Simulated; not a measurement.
`C=C([SiH3])C[SiH3]` + `COB(F)F` → `FB(F)O[SiH3]` + `C=C([SiH3])CC`  (redistribution)

Isolated molecules relaxed with PBE0-D4/def2-TZVP; ΔE leaves out vibrations. CBS: MP2 limit from def2 TZ/QZ plus the TZ coupled-cluster correction, frozen cores. Functionals use def2-TZVPP. One conformer a species, not always the lowest.

```json
{"level": "BLYP-D4", "ΔE (eV)": "-1.37"}
{"level": "HF/def2-TZVPP", "ΔE (eV)": "-1.64"}
{"level": "CCSD/def2-TZVPP", "ΔE (eV)": "-1.53"}
{"level": "MP2/def2-QZVPP", "ΔE (eV)": "-1.57"}
```

Problem. What does CCSD(T)/CBS give? (Best estimate.)

Solution. Computed: -1.51 eV. The listed levels differ from it by 0.14, -0.13, -0.02, -0.06 eV.

Largest T1 diagnostic among the species: 0.012.

The D4 term adds +0.03 eV with B3LYP and +0.02 eV with PBE0; it sums over pairs of atoms, weighted by their polarisabilities, and B3LYP, whose exchange is more repulsive, gets the larger term. From BLYP to BHLYP (50 % exact exchange), in def2-TZVPP and without D4, ΔE moves by −0.14 eV.

B3LYP here is the variant with VWN-RPA as its local correlation; programs differ in this.

CCSD(T)/CBS has its own doubt, a few kJ/mol and more with outer-core shells, so smaller differences from it don't rank the levels.

Wall-clock times of runs on species here (8 to 15 atoms): BLYP-D4/def2-TZVPP single point (4 runs), 1.3 to 3.5 s each; CCSD(T)/def2-TZVPP single point (4 runs), 59 s to 10 min each. They ran on 2 to 4 threads of Intel Xeon Platinum 8488C (where recorded). Some hosts were shared, and the program was a development build.
